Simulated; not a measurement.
Th II, 89 electrons, occupied as [Rn] 6d1 7s2.

Method: Dirac Kohn-Sham, exchange-only LDA, spin-unpolarised, spherical densities, point nucleus; open shells fill j = l - 1/2 first; computed with a radial shooting solver on a logarithmic mesh with Libxc functionals.

Energy parts (eV):
total: -721465.37
kinetic: 875103.05
electron-nucleus: -1854111.15
Hartree: 269411.63
exchange: -11868.89

Orbitals (lengths in bohr, moments of r in powers of bohr):
orbital  occ.  eigenvalue (eV)      <r>  small-component weight
1s1/2       2        -109739.1  0.01409                1.21e-01
2s1/2       2        -20331.94  0.05845                2.84e-02
2p1/2       2        -19592.74  0.04747                2.85e-02
2p3/2       4        -16161.51  0.05743                2.43e-02
3s1/2       2        -5098.089   0.1521                9.71e-03
3p1/2       2        -4762.468   0.1431                9.67e-03
3p3/2       4        -3976.705   0.1611                8.43e-03
3d3/2       4        -3440.546   0.1390                8.33e-03
3d5/2       6        -3279.281   0.1444                8.01e-03
4s1/2       2        -1284.627   0.3317                3.49e-03
4p1/2       2        -1134.691   0.3304                3.39e-03
4p3/2       4        -931.9302   0.3667                2.91e-03
4d3/2       4        -691.7398   0.3645                2.71e-03
4d5/2       6        -654.2558   0.3755                2.59e-03
4f5/2       6        -338.8769   0.3678                2.25e-03
4f7/2       8        -329.3214   0.3733                2.20e-03
5s1/2       2        -287.6682   0.6977                1.10e-03
5p1/2       2        -230.5072   0.7284                1.00e-03
5p3/2       4        -183.7663   0.8083                8.43e-04
5d3/2       4        -100.3158   0.9145                6.57e-04
5d5/2       6         -93.4587   0.9431                6.22e-04
6s1/2       2         -51.7939    1.534                2.70e-04
6p1/2       2         -35.2456    1.713                2.17e-04
6p3/2       4         -27.2482    1.935                1.71e-04
7s1/2       2          -9.2598    3.767                4.63e-05
6d3/2       1          -8.8313    2.840                7.84e-05
6d5/2       0          -8.2212    2.963                7.18e-05

The highest occupied level is 6d3/2 at -8.831 eV. For comparison, the ionisation energy in NIST's Atomic Spectra Database is 12.1 eV (measured). In exact Kohn-Sham theory the highest level is minus the ionisation energy, but local and semilocal functionals leave it too shallow, through self-interaction and a potential that decays too fast; potentials with the right tail come closer.

Run on one thread of a shared host, so times are rough (Arm Neoverse V2): 0.19 s of CPU time, 0.19 s wall, 14 iterations on 2686 mesh points.

Beside tabulated values, note that spin-unpolarised runs miss the spin-polarisation part of the exchange energy of open shells.
